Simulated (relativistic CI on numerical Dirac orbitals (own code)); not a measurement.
N+ to Mc+: a trend down a group

These numbers are calculated, not measured: Dirac-Coulomb-Breit CI, separate exchange-only KLI orbitals for each configuration, model QED (radiative potential, 1s self-energy scaled to tabulated hydrogen-like ionisation energies), valence Slater integrals scaled by 0.85 (own radial code, finite nucleus).

Each species is treated in one configuration, given outside its closed core. Radial values are for the open shell of highest l, unscaled and averaged over j; ζ includes the Breit term. Labels give the leading LS character, summed over repeated terms.

```
Ion  Configuration  Its lowest level  LS weight (%)  Next level  E (cm⁻¹)  g_J  g√(J(J+1))  ζ (cm⁻¹)
 N+            2p2              3P_0            100        3P_1    48.754             0.00     92.61
 P+            3p2              3P_0            100        3P_1    166.52             0.00       312
As+            4p2              3P_0             99        3P_1    1028.2             0.00      1630
Sb+            5p2              3P_0             96        3P_1    2918.5             0.00      3728
Bi+            6p2              3P_0             84        3P_1     13094             0.00     12240
Mc+            7p2              3P_0             73        3P_1     44638             0.00     35640
```

With one configuration, terms of near-neutral atoms and ions can be 10 to 25 % off, and close levels can change places.

ζ grows 385-fold down the group, which carries the coupling from LS towards jj.

Timing: 6 timed runs behind this took 0.08 to 0.26 s of wall time each (median 0.12 s), on one thread (processor not recorded).
